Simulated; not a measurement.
Program: an electronic-structure code.

The input (input.yaml):

```yaml
crystal:
  periodic: [false, false, false]
  atoms:
    - { symbol: C, position_ang: [-1.778332, 1.057499, 0.355826] }
    - { symbol: C, position_ang: [-0.274255, 1.296442, 0.311972] }
    - { symbol: Se, position_ang: [0.79092, 0.071284, 1.440059] }
    - { symbol: C, position_ang: [0.902543, -1.417472, 0.137815] }
    - { symbol: "N", position_ang: [1.510276, -1.001763, -1.104005] }
    - { symbol: H, position_ang: [-2.178933, 1.178252, 1.37442] }
    - { symbol: H, position_ang: [-2.301753, 1.772921, -0.302941] }
    - { symbol: H, position_ang: [-2.038675, 0.043138, 0.013566] }
    - { symbol: H, position_ang: [-0.015055, 2.306755, 0.663418] }
    - { symbol: H, position_ang: [0.138275, 1.173373, -0.700622] }
    - { symbol: H, position_ang: [1.430184, -2.210103, 0.704932] }
    - { symbol: H, position_ang: [-0.117599, -1.779393, -0.060977] }
    - { symbol: H, position_ang: [2.502323, -0.798892, -0.982466] }
    - { symbol: H, position_ang: [1.417082, -1.72104, -1.822197] }
basis:
  gaussian: { orbitals: def2-SVP }
hamiltonian:
  xc: b3lyp
neb:
  order_check: false
  images: 1
  f_tol: 0.05
  max_iterations: 8
  climbing: true
  final_atoms:
    - { symbol: C, position_ang: [-1.72989715, 0.99113609, 0.29842277] }
    - { symbol: C, position_ang: [-0.23499187, 1.28642134, 0.25944638] }
    - { symbol: Se, position_ang: [0.87396507, 0.12108018, 1.40827072] }
    - { symbol: C, position_ang: [0.9098829, -1.49664074, 0.19432315] }
    - { symbol: "N", position_ang: [1.55106578, -1.36877663, -1.07581452] }
    - { symbol: H, position_ang: [-2.12872608, 1.09307729, 1.3193977] }
    - { symbol: H, position_ang: [-2.28185887, 1.68826164, -0.35636439] }
    - { symbol: H, position_ang: [-1.95439923, -0.03173074, -0.04414824] }
    - { symbol: H, position_ang: [-0.01924898, 2.30823311, 0.60686352] }
    - { symbol: H, position_ang: [0.17203319, 1.21089287, -0.76212594] }
    - { symbol: H, position_ang: [1.42148149, -2.24659801, 0.81592986] }
    - { symbol: H, position_ang: [-0.13088784, -1.82418678, 0.06159216] }
    - { symbol: H, position_ang: [2.49910385, -1.00371313, -0.98804153] }
    - { symbol: H, position_ang: [1.03947875, -0.7564555, -1.70895164] }
  initial_path:
    images:
      - { positions_ang: [[-1.778332, 1.057499, 0.355826], [-0.274255, 1.296442, 0.311972], [0.79092, 0.071284, 1.440059], [0.902543, -1.417472, 0.137815], [1.510276, -1.001763, -1.104005], [-2.178933, 1.178252, 1.37442], [-2.301753, 1.772921, -0.302941], [-2.038675, 0.043138, 0.013566], [-0.015055, 2.306755, 0.663418], [0.138275, 1.173373, -0.700622], [1.430184, -2.210103, 0.704932], [-0.117599, -1.779393, -0.060977], [2.502323, -0.798892, -0.982466], [1.417082, -1.72104, -1.822197]] }
      - { positions_ang: [[-1.68931569, 0.96206628, 0.419366], [-0.24987454, 1.23204583, 0.19901438], [0.76235461, 0.07822373, 1.3680869], [0.89866512, -1.40839705, 0.1221349], [1.71404211, -1.12074475, -1.00783017], [-2.00983382, 1.22341167, 1.46144754], [-2.28556694, 1.69700453, -0.24470749], [-1.96895726, -0.02138153, 0.14359703], [-0.00030958, 2.30847259, 0.48567067], [0.02404975, 1.05499371, -0.83839599], [1.17103534, -2.32528554, 0.67751645], [-0.18209779, -1.60362845, -0.23669901], [2.45926691, -0.53152154, -0.69020938], [1.34354279, -1.57425847, -1.83019185]] }
      - { positions_ang: [[-1.72989715, 0.99113609, 0.29842277], [-0.23499187, 1.28642134, 0.25944638], [0.87396507, 0.12108018, 1.40827072], [0.9098829, -1.49664074, 0.19432315], [1.55106578, -1.36877663, -1.07581452], [-2.12872608, 1.09307729, 1.3193977], [-2.28185887, 1.68826164, -0.35636439], [-1.95439923, -0.03173074, -0.04414824], [-0.01924898, 2.30823311, 0.60686352], [0.17203319, 1.21089287, -0.76212594], [1.42148149, -2.24659801, 0.81592986], [-0.13088784, -1.82418678, 0.06159216], [2.49910385, -1.00371313, -0.98804153], [1.03947875, -0.7564555, -1.70895164]] }
  spring: -5.0
```

Command:

```bash
$ dft run input.yaml --threads 2 --pin off --max-ram 3072MiB --backend cpu --events-out ev --progress --plain --runs-dir out
```

Question: What happens when this is run?

Answer: The input was rejected before any iteration.

```
Error: invalid value for `neb.spring`: must be finite and > 0; got -5 eV/Å²
```

Cost: the B3LYP/def2-SVP path search behind this (14 atoms in its input) lasted 0.03 s of wall time on 2 threads of Arm Neoverse V1. The host was shared, so the time is rough. The program was a development build.
